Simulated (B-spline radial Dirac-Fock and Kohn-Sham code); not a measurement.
## X-ray scattering factor of At⁶³⁺

System: the At⁶³⁺ ion in the configuration 1s2 2s2 2p6 3s2 3p6 3d4.

Model: relativistic Hartree-Fock (Dirac-Fock) wave functions, averaged over the configuration. Program: an atomic code on a B-spline grid. f₀ is the Fourier transform of the spherical electron density, S the Waller-Hartree incoherent function, and s = sin θ/λ. The electron scattering factor follows from the Mott-Bethe formula f_e = 0.023934 Å⁻¹·(Z − f₀)/s².

```
s (Å⁻¹)      f₀       S  f_e (Å)
      0  22.000   0.000        –
   0.05  21.993   0.006  603.200
    0.1  21.974   0.025  150.847
   0.15  21.941   0.057   67.078
    0.2  21.894   0.101   37.759
   0.25  21.835   0.158   24.188
    0.3  21.764   0.226   16.817
   0.35  21.679   0.307   12.372
    0.4  21.582   0.399    9.486
   0.45  21.473   0.502    7.508
    0.5  21.352   0.616    6.093
    0.6  21.076   0.876    4.250
    0.7  20.757   1.175    3.138
    0.8  20.397   1.508    2.416
    0.9  20.000   1.871    1.921
      1  19.569   2.261    1.566
    1.1  19.110   2.673    1.303
    1.2  18.626   3.103    1.103
    1.4  17.597   4.000    0.823
    1.6  16.518   4.920    0.640
    1.8  15.420   5.838    0.514
      2  14.331   6.734    0.423
    2.5  11.796   8.796    0.280
      3   9.708  10.540    0.200
    3.5   8.133  11.973    0.150
      4   7.014  13.147    0.117
      5   5.672  14.945    0.076
      6   4.851  16.289    0.053
```

f₀ starts at the number of electrons, 22, and has fallen to half at s ≈ 2.69 Å⁻¹. The sum of ⟨r²⟩ over the electrons is 0.3591 bohr². For an ion f_e diverges as s goes to zero, because of the net charge.

Values without a named source are computed, but for edge energies of neutral atoms, which are taken from tables.
